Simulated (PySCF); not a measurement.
Isomers of C6H11FSSi, mass 162.033 u with the commonest isotopes. Theory: PBE0/pcSseg-1 in PySCF (dipole) on a GFN2-xTB geometry, gas phase. One conformer each, none proved a minimum here; rigid rotors.

Problem. Order these by dipole moment, largest first.
A. `[CH3:1][S:2]/[C:3](=[CH:4]/[CH:5]1[CH2:6][CH2:7]1)[SiH2:8][F:9]` with C1–S2–C3–C4 -4°, C3–C4–C5–C6 143°, S2–C3–Si8–F9 -126°
B. `[CH2:1]=[CH:2][C@@:3]1([F:4])[CH2:5][S:6][SiH2:7][C@@H:8]1[CH3:9]` with C1–C2–C3–F4 0°, C2–C3–C5–S6 169°, C3–C5–S6–Si7 -15°, C5–S6–Si7–C8 -11°, S6–Si7–C8–C9 158°
C. `[CH2:1]=[C:2]([CH3:3])/[CH:4]=[C:5](\[SiH2:6][F:7])[S:8][CH3:9]` with C1–C2–C4–C5 180°, C4–C5–Si6–F7 60°, C4–C5–S8–C9 -4°
D. `[F:1][CH2:2][C@@H:3]1[CH2:4][C@@:5]12[CH2:6][C@@H:7]2[S:8][SiH3:9]` with F1–C2–C3–C4 151°, C6–C7–S8–Si9 -159°
E. `[CH:1]#[C:2][CH2:3][C@@:4]([F:5])([SiH2:6][CH3:7])[S:8][CH3:9]` with C2–C3–C4–F5 179°, C3–C4–Si6–C7 -171°, C3–C4–S8–C9 59°

Solution. B (2.82 D), A (2.61 D), C (2.32 D), D (1.74 D), E (0.64 D).

Problem. Order these by rotational constant A, smallest first.
A. `[CH3:1][S:2][CH2:3][SiH2:4][C:5]1=[CH:6][CH2:7][C@H:8]1[F:9]` with C1–S2–C3–Si4 -65°, S2–C3–Si4–C5 -167°, C3–Si4–C5–C6 9°
B. `[CH2:1]=[CH:2][C@@:3]1([F:4])[CH2:5][S:6][SiH2:7][C@@H:8]1[CH3:9]` with C1–C2–C3–F4 0°, C2–C3–C5–S6 169°, C3–C5–S6–Si7 -15°, C5–S6–Si7–C8 -11°, S6–Si7–C8–C9 158°
C. `[F:1][CH2:2][C@@H:3]1[CH2:4][C@@:5]12[CH2:6][C@@H:7]2[S:8][SiH3:9]` with F1–C2–C3–C4 151°, C6–C7–S8–Si9 -159°
D. `[CH2:1]=[C:2]([CH3:3])/[CH:4]=[C:5](\[SiH2:6][F:7])[S:8][CH3:9]` with C1–C2–C4–C5 180°, C4–C5–Si6–F7 60°, C4–C5–S8–C9 -4°
E. `[CH:1]#[C:2][CH2:3][C@@:4]([F:5])([SiH2:6][CH3:7])[S:8][CH3:9]` with C2–C3–C4–F5 179°, C3–C4–Si6–C7 -171°, C3–C4–S8–C9 59°

Solution. D (1202 MHz), E (1289 MHz), C (1520 MHz), B (1872 MHz), A (3105 MHz).

Problem. Order these by out-of-plane moment Σ m c² = (Ia + Ib − Ic)/2, largest first.
A. `[CH3:1][S:2]/[C:3](=[CH:4]/[CH:5]1[CH2:6][CH2:7]1)[SiH2:8][F:9]` with C1–S2–C3–C4 -4°, C3–C4–C5–C6 143°, S2–C3–Si8–F9 -126°
B. `[CH2:1]=[C:2]([CH3:3])/[CH:4]=[C:5](\[SiH2:6][F:7])[S:8][CH3:9]` with C1–C2–C4–C5 180°, C4–C5–Si6–F7 60°, C4–C5–S8–C9 -4°
C. `[CH3:1][S:2][CH2:3][SiH2:4][C:5]1=[CH:6][CH2:7][C@H:8]1[F:9]` with C1–S2–C3–Si4 -65°, S2–C3–Si4–C5 -167°, C3–Si4–C5–C6 9°
D. `[CH2:1]=[CH:2][C@@:3]1([F:4])[CH2:5][S:6][SiH2:7][C@@H:8]1[CH3:9]` with C1–C2–C3–F4 0°, C2–C3–C5–S6 169°, C3–C5–S6–Si7 -15°, C5–S6–Si7–C8 -11°, S6–Si7–C8–C9 158°
E. `[CH:1]#[C:2][CH2:3][C@@:4]([F:5])([SiH2:6][CH3:7])[S:8][CH3:9]` with C2–C3–C4–F5 179°, C3–C4–Si6–C7 -171°, C3–C4–S8–C9 59°
F. `[F:1][CH2:2][C@@H:3]1[CH2:4][C@@:5]12[CH2:6][C@@H:7]2[S:8][SiH3:9]` with F1–C2–C3–C4 151°, C6–C7–S8–Si9 -159°

Solution. E (110.68 u·Å²), F (89.68 u·Å²), D (58.40 u·Å²), A (41.28 u·Å²), C (38.80 u·Å²), B (25.58 u·Å²).

```json
{"SMILES": "C#CC[C@@](F)([SiH2]C)SC", "point group": "C1", "Ia (u·Å²)": "392.19", "Ib (u·Å²)": "498.70", "Ic (u·Å²)": "669.52", "κ": "-0.03", "μa (D)": "0.58", "μb (D)": "0.22", "μc (D)": "0.13"}
{"SMILES": "FC[C@@H]1C[C@@]12C[C@@H]2S[SiH3]", "point group": "C1", "Ia (u·Å²)": "332.40", "Ib (u·Å²)": "637.40", "Ic (u·Å²)": "790.43", "κ": "-0.65", "μa (D)": "0.82", "μb (D)": "0.26", "μc (D)": "1.51"}
{"SMILES": "C=C(C)/C=C(\\[SiH2]F)SC", "point group": "C1", "Ia (u·Å²)": "420.34", "Ib (u·Å²)": "535.15", "Ic (u·Å²)": "904.33", "κ": "0.20", "μa (D)": "0.66", "μb (D)": "2.08", "μc (D)": "0.78"}
{"SMILES": "CS/C(=C/C1CC1)[SiH2]F", "point group": "C1", "Ia (u·Å²)": "425.31", "Ib (u·Å²)": "583.29", "Ic (u·Å²)": "926.03", "κ": "0.00", "μa (D)": "0.57", "μb (D)": "2.43", "μc (D)": "0.75"}
{"SMILES": "C=C[C@@]1(F)CS[SiH2][C@@H]1C", "point group": "C1", "Ia (u·Å²)": "269.98", "Ib (u·Å²)": "509.63", "Ic (u·Å²)": "662.81", "κ": "-0.59", "μa (D)": "1.88", "μb (D)": "1.16", "μc (D)": "1.76"}
{"SMILES": "CSC[SiH2]C1=CC[C@H]1F", "point group": "C1", "Ia (u·Å²)": "162.74", "Ib (u·Å²)": "1134.42", "Ic (u·Å²)": "1219.56", "κ": "-0.98", "μa (D)": "0.58", "μb (D)": "1.31", "μc (D)": "2.29"}
```

Timing: 6 timed runs behind this (PBE0/pcSseg-1 NMR shielding; inputs of 20 atoms) took 54 to 99 s of wall time each (median 84 s), on one thread of Arm Neoverse N1 or Arm Neoverse V2. The hosts were shared, so the times are rough.
